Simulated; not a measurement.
## Molecular dynamics of Cl2H2OSn

input.yaml

```yaml
crystal:
  periodic: [false, false, false]
  atoms:
    - { symbol: Sn, position_ang: [-0.197294, 0.062207, 0.409487] }
    - { symbol: H, position_ang: [0.898891, -0.100936, 1.802215] }
    - { symbol: O, position_ang: [1.932813, -0.019056, 0.46544] }
    - { symbol: H, position_ang: [2.331173, -0.872094, 0.182367] }
    - { symbol: Cl, position_ang: [-0.813153, 1.894893, -0.985357] }
    - { symbol: Cl, position_ang: [-0.882631, -1.917115, -0.73395] }
basis:
  gaussian: { orbitals: def2-SVP }
hamiltonian:
  xc: pbe
md:
  timestep: 0.5
  n_steps: 200
  ensemble: nve
  temperature: 100.0
  initial_velocities: maxwell_boltzmann
  seed: 8009
```

Command:

```bash
$ dft run input.yaml --threads 2 --pin off --max-ram 3072MiB --backend cpu --events-out ev --progress --plain --runs-dir out
```

It starts at the highest image of a converged band. Of that band: Neighbouring images differ by up to 1.8 eV, so the band resolves the path poorly. A vibrational analysis at the climbing image gives one clearly imaginary mode, 1017i cm⁻¹: a first-order saddle point.

Output, in part (one step line in 3, the closing report, with atoms numbered from 0):

```
md step     0: t =     0.00 fs  T =   100.0 K  F+E_penalty+E_count = -32935.31038891 eV  E_kin = 0.051704 eV  conserved = -32935.25868491 eV  (28 SCF iters)
md step     3: t =     1.50 fs  T =    90.7 K  F+E_penalty+E_count = -32935.30547531 eV  E_kin = 0.046914 eV  conserved = -32935.25856113 eV  (27 SCF iters)
md step     6: t =     3.00 fs  T =    87.3 K  F+E_penalty+E_count = -32935.30365616 eV  E_kin = 0.045127 eV  conserved = -32935.25852925 eV  (27 SCF iters)
md step     9: t =     4.50 fs  T =    97.0 K  F+E_penalty+E_count = -32935.30882419 eV  E_kin = 0.050177 eV  conserved = -32935.25864675 eV  (27 SCF iters)
md step    12: t =     6.00 fs  T =    99.3 K  F+E_penalty+E_count = -32935.30987023 eV  E_kin = 0.051350 eV  conserved = -32935.25851985 eV  (27 SCF iters)
md step    15: t =     7.50 fs  T =   121.7 K  F+E_penalty+E_count = -32935.32133898 eV  E_kin = 0.062915 eV  conserved = -32935.25842351 eV  (29 SCF iters)
md step    18: t =     9.00 fs  T =   187.1 K  F+E_penalty+E_count = -32935.35519407 eV  E_kin = 0.096732 eV  conserved = -32935.25846175 eV  (29 SCF iters)
md step    21: t =    10.50 fs  T =   299.1 K  F+E_penalty+E_count = -32935.41277659 eV  E_kin = 0.154655 eV  conserved = -32935.25812112 eV  (29 SCF iters)
md step    24: t =    12.00 fs  T =   544.9 K  F+E_penalty+E_count = -32935.53928458 eV  E_kin = 0.281743 eV  conserved = -32935.25754137 eV  (28 SCF iters)
md step    27: t =    13.50 fs  T =  1083.8 K  F+E_penalty+E_count = -32935.81715760 eV  E_kin = 0.560381 eV  conserved = -32935.25677644 eV  (29 SCF iters)
md step    30: t =    15.00 fs  T =  2083.2 K  F+E_penalty+E_count = -32936.33673077 eV  E_kin = 1.077072 eV  conserved = -32935.25965853 eV  (30 SCF iters)
md step    33: t =    16.50 fs  T =  2537.1 K  F+E_penalty+E_count = -32936.59069710 eV  E_kin = 1.311768 eV  conserved = -32935.27892868 eV  (26 SCF iters)
md step    36: t =    18.00 fs  T =  1741.3 K  F+E_penalty+E_count = -32936.14435239 eV  E_kin = 0.900338 eV  conserved = -32935.24401411 eV  (25 SCF iters)
md step    39: t =    19.50 fs  T =  3418.8 K  F+E_penalty+E_count = -32937.04441286 eV  E_kin = 1.767652 eV  conserved = -32935.27676124 eV  (27 SCF iters)
md step    42: t =    21.00 fs  T =  2447.3 K  F+E_penalty+E_count = -32936.52431423 eV  E_kin = 1.265338 eV  conserved = -32935.25897593 eV  (28 SCF iters)
md step    45: t =    22.50 fs  T =  1535.7 K  F+E_penalty+E_count = -32936.05036277 eV  E_kin = 0.794008 eV  conserved = -32935.25635432 eV  (27 SCF iters)
md step    48: t =    24.00 fs  T =  1649.7 K  F+E_penalty+E_count = -32936.10903545 eV  E_kin = 0.852973 eV  conserved = -32935.25606198 eV  (28 SCF iters)
md step    51: t =    25.50 fs  T =  2861.8 K  F+E_penalty+E_count = -32936.73837425 eV  E_kin = 1.479675 eV  conserved = -32935.25869929 eV  (27 SCF iters)
md step    54: t =    27.00 fs  T =  4088.4 K  F+E_penalty+E_count = -32937.39649952 eV  E_kin = 2.113868 eV  conserved = -32935.28263120 eV  (24 SCF iters)
md step    57: t =    28.50 fs  T =  2264.5 K  F+E_penalty+E_count = -32936.40226989 eV  E_kin = 1.170829 eV  conserved = -32935.23144044 eV  (26 SCF iters)
md step    60: t =    30.00 fs  T =  4057.9 K  F+E_penalty+E_count = -32937.38439101 eV  E_kin = 2.098115 eV  conserved = -32935.28627649 eV  (26 SCF iters)
md step    63: t =    31.50 fs  T =  3173.9 K  F+E_penalty+E_count = -32936.90084526 eV  E_kin = 1.641041 eV  conserved = -32935.25980442 eV  (28 SCF iters)
md step    66: t =    33.00 fs  T =  1965.0 K  F+E_penalty+E_count = -32936.27179237 eV  E_kin = 1.015993 eV  conserved = -32935.25579982 eV  (27 SCF iters)
md step    69: t =    34.50 fs  T =  1940.7 K  F+E_penalty+E_count = -32936.25921592 eV  E_kin = 1.003395 eV  conserved = -32935.25582082 eV  (27 SCF iters)
md step    72: t =    36.00 fs  T =  3108.1 K  F+E_penalty+E_count = -32936.86627540 eV  E_kin = 1.606989 eV  conserved = -32935.25928665 eV  (27 SCF iters)
md step    75: t =    37.50 fs  T =  4143.2 K  F+E_penalty+E_count = -32937.42656770 eV  E_kin = 2.142205 eV  conserved = -32935.28436252 eV  (24 SCF iters)
md step    78: t =    39.00 fs  T =  2172.1 K  F+E_penalty+E_count = -32936.35523769 eV  E_kin = 1.123048 eV  conserved = -32935.23218940 eV  (25 SCF iters)
md step    81: t =    40.50 fs  T =  3878.2 K  F+E_penalty+E_count = -32937.28861399 eV  E_kin = 2.005201 eV  conserved = -32935.28341266 eV  (25 SCF iters)
md step    84: t =    42.00 fs  T =  3070.4 K  F+E_penalty+E_count = -32936.84763840 eV  E_kin = 1.587538 eV  conserved = -32935.26010024 eV  (25 SCF iters)
md step    87: t =    43.50 fs  T =  1951.1 K  F+E_penalty+E_count = -32936.26483612 eV  E_kin = 1.008800 eV  conserved = -32935.25603586 eV  (27 SCF iters)
md step    90: t =    45.00 fs  T =  1960.0 K  F+E_penalty+E_count = -32936.26902949 eV  E_kin = 1.013396 eV  conserved = -32935.25563371 eV  (27 SCF iters)
md step    93: t =    46.50 fs  T =  3183.5 K  F+E_penalty+E_count = -32936.90613294 eV  E_kin = 1.645986 eV  conserved = -32935.26014672 eV  (27 SCF iters)
md step    96: t =    48.00 fs  T =  3993.4 K  F+E_penalty+E_count = -32937.35202561 eV  E_kin = 2.064745 eV  conserved = -32935.28728069 eV  (25 SCF iters)
md step    99: t =    49.50 fs  T =  2126.4 K  F+E_penalty+E_count = -32936.33125024 eV  E_kin = 1.099412 eV  conserved = -32935.23183825 eV  (27 SCF iters)
md step   102: t =    51.00 fs  T =  4020.1 K  F+E_penalty+E_count = -32937.36105780 eV  E_kin = 2.078564 eV  conserved = -32935.28249347 eV  (28 SCF iters)
md step   105: t =    52.50 fs  T =  2823.9 K  F+E_penalty+E_count = -32936.71880020 eV  E_kin = 1.460084 eV  conserved = -32935.25871587 eV  (26 SCF iters)
md step   108: t =    54.00 fs  T =  1706.5 K  F+E_penalty+E_count = -32936.13790816 eV  E_kin = 0.882320 eV  conserved = -32935.25558788 eV  (28 SCF iters)
md step   111: t =    55.50 fs  T =  1879.7 K  F+E_penalty+E_count = -32936.22765803 eV  E_kin = 0.971905 eV  conserved = -32935.25575339 eV  (27 SCF iters)
md step   114: t =    57.00 fs  T =  3217.1 K  F+E_penalty+E_count = -32936.92659764 eV  E_kin = 1.663358 eV  conserved = -32935.26323954 eV  (25 SCF iters)
md step   117: t =    58.50 fs  T =  3441.7 K  F+E_penalty+E_count = -32937.06555368 eV  E_kin = 1.779478 eV  conserved = -32935.28607537 eV  (25 SCF iters)
md step   120: t =    60.00 fs  T =  1944.2 K  F+E_penalty+E_count = -32936.24928876 eV  E_kin = 1.005248 eV  conserved = -32935.24404100 eV  (28 SCF iters)
md step   123: t =    61.50 fs  T =  3559.6 K  F+E_penalty+E_count = -32937.11732979 eV  E_kin = 1.840451 eV  conserved = -32935.27687832 eV  (26 SCF iters)
md step   126: t =    63.00 fs  T =  2357.6 K  F+E_penalty+E_count = -32936.47730094 eV  E_kin = 1.218967 eV  conserved = -32935.25833363 eV  (27 SCF iters)
md step   129: t =    64.50 fs  T =  1442.1 K  F+E_penalty+E_count = -32936.00108404 eV  E_kin = 0.745621 eV  conserved = -32935.25546297 eV  (28 SCF iters)
md step   132: t =    66.00 fs  T =  1835.6 K  F+E_penalty+E_count = -32936.20523151 eV  E_kin = 0.949061 eV  conserved = -32935.25617033 eV  (28 SCF iters)
md step   135: t =    67.50 fs  T =  3247.8 K  F+E_penalty+E_count = -32936.94500838 eV  E_kin = 1.679225 eV  conserved = -32935.26578325 eV  (28 SCF iters)
md step   138: t =    69.00 fs  T =  2899.3 K  F+E_penalty+E_count = -32936.78362730 eV  E_kin = 1.499075 eV  conserved = -32935.28455185 eV  (28 SCF iters)
md step   141: t =    70.50 fs  T =  2138.6 K  F+E_penalty+E_count = -32936.36873477 eV  E_kin = 1.105736 eV  conserved = -32935.26299849 eV  (26 SCF iters)
md step   144: t =    72.00 fs  T =  3328.9 K  F+E_penalty+E_count = -32936.99318536 eV  E_kin = 1.721183 eV  conserved = -32935.27200261 eV  (27 SCF iters)
md step   147: t =    73.50 fs  T =  1844.6 K  F+E_penalty+E_count = -32936.21011695 eV  E_kin = 0.953738 eV  conserved = -32935.25637903 eV  (27 SCF iters)
md step   150: t =    75.00 fs  T =  1220.3 K  F+E_penalty+E_count = -32935.88607819 eV  E_kin = 0.630957 eV  conserved = -32935.25512127 eV  (28 SCF iters)
md step   153: t =    76.50 fs  T =  2014.5 K  F+E_penalty+E_count = -32936.29864900 eV  E_kin = 1.041576 eV  conserved = -32935.25707315 eV  (28 SCF iters)
md step   156: t =    78.00 fs  T =  3446.0 K  F+E_penalty+E_count = -32937.05636435 eV  E_kin = 1.781725 eV  conserved = -32935.27463945 eV  (30 SCF iters)
md step   159: t =    79.50 fs  T =  1990.5 K  F+E_penalty+E_count = -32936.28423556 eV  E_kin = 1.029149 eV  conserved = -32935.25508634 eV  (28 SCF iters)
md step   162: t =    81.00 fs  T =  2779.8 K  F+E_penalty+E_count = -32936.71995993 eV  E_kin = 1.437253 eV  conserved = -32935.28270653 eV  (28 SCF iters)
md step   165: t =    82.50 fs  T =  2868.4 K  F+E_penalty+E_count = -32936.74751255 eV  E_kin = 1.483097 eV  conserved = -32935.26441528 eV  (25 SCF iters)
md step   168: t =    84.00 fs  T =  1585.3 K  F+E_penalty+E_count = -32936.07564465 eV  E_kin = 0.819678 eV  conserved = -32935.25596625 eV  (29 SCF iters)
md step   171: t =    85.50 fs  T =  1350.5 K  F+E_penalty+E_count = -32935.95375546 eV  E_kin = 0.698255 eV  conserved = -32935.25550042 eV  (29 SCF iters)
md step   174: t =    87.00 fs  T =  2382.7 K  F+E_penalty+E_count = -32936.49043933 eV  E_kin = 1.231927 eV  conserved = -32935.25851231 eV  (27 SCF iters)
md step   177: t =    88.50 fs  T =  3516.3 K  F+E_penalty+E_count = -32937.10022216 eV  E_kin = 1.818083 eV  conserved = -32935.28213911 eV  (29 SCF iters)
md step   180: t =    90.00 fs  T =  1440.9 K  F+E_penalty+E_count = -32935.97770442 eV  E_kin = 0.744996 eV  conserved = -32935.23270831 eV  (28 SCF iters)
md step   183: t =    91.50 fs  T =  3328.9 K  F+E_penalty+E_count = -32937.01042835 eV  E_kin = 1.721167 eV  conserved = -32935.28926093 eV  (27 SCF iters)
md step   186: t =    93.00 fs  T =  2559.4 K  F+E_penalty+E_count = -32936.58340450 eV  E_kin = 1.323296 eV  conserved = -32935.26010803 eV  (26 SCF iters)
md step   189: t =    94.50 fs  T =  1357.5 K  F+E_penalty+E_count = -32935.95708337 eV  E_kin = 0.701905 eV  conserved = -32935.25517818 eV  (27 SCF iters)
md step   192: t =    96.00 fs  T =  1514.1 K  F+E_penalty+E_count = -32936.03831018 eV  E_kin = 0.782834 eV  conserved = -32935.25547635 eV  (28 SCF iters)
md step   195: t =    97.50 fs  T =  2902.8 K  F+E_penalty+E_count = -32936.76400857 eV  E_kin = 1.500844 eV  conserved = -32935.26316481 eV  (28 SCF iters)
md step   198: t =    99.00 fs  T =  3145.2 K  F+E_penalty+E_count = -32936.91240882 eV  E_kin = 1.626178 eV  conserved = -32935.28623033 eV  (28 SCF iters)
md step   200: t =   100.00 fs  T =  1649.2 K  F+E_penalty+E_count = -32936.08713313 eV  E_kin = 0.852679 eV  conserved = -32935.23445410 eV  (28 SCF iters)
Total energy: -32936.08716772 eV, -1210.3788785321 hartree
Atom 0 at    -0.540618     0.076391     0.500745 Å, force     0.140712     0.304587     0.613981 eV/Å
Atom 1 at     3.172563     0.319141     0.080640 Å, force    -9.642651     9.778703    -5.289301 eV/Å
Atom 2 at     3.704672    -0.195617     0.414297 Å, force     8.819646    -8.787258     5.703342 eV/Å
Atom 3 at     3.943364    -0.658987    -0.389598 Å, force     0.716261    -0.944380    -0.446172 eV/Å
Atom 4 at    -0.678104     1.860963    -1.105213 Å, force     0.016258     0.056395    -0.182124 eV/Å
Atom 5 at    -0.778156    -1.869004    -0.831390 Å, force    -0.050226    -0.408047    -0.399726 eV/Å
Dipole moment:    -0.007615     0.022947     0.193671 e Å
```

The run went to its last step. The conserved energy wandered by up to 5.1 meV per atom (net 4.0 meV per atom), which is poor conservation. The kinetic energy rose, since the run started high on the potential surface and went downhill. It ends in pieces (Cl2Sn + H2O), so much of that is their flight and rotation, not heat. A run of 0.1 ps of so small a system gives no equilibrium averages. The orbitals stay closed-shell, which can raise the energy where a bond breaks towards radicals; this wasn't checked here.

Between its relaxed ends the band would form H2–O3 and break Sn1–H2. These pairs go: H2–O3 1.69 → 0.81 Å, Sn1–H2 1.78 → 3.74 Å. In the last frame they stand as after the step (other bonds may differ from the relaxed reactants and products). These pairs come and go: their bonding changes 18 times, last at 96 of 100 fs, so the outcome isn't settled. Also parted: Sn1–O3 2.13 → 4.25 Å. It ends as Cl2Sn + H2O. Pairs count as bonded within 1.25 times the sum of covalent radii (0.12 Å more for H–H).

Last frame:

```xyz
6
Properties=species:S:1:pos:R:3
Sn -0.541 0.076 0.501
H 3.173 0.319 0.081
O 3.705 -0.196 0.414
H 3.943 -0.659 -0.390
Cl -0.678 1.861 -1.105
Cl -0.778 -1.869 -0.831
```

Run time: 4.7 min on 2 threads of Arm Neoverse V1 (shared host), peak memory 0.12 GiB.
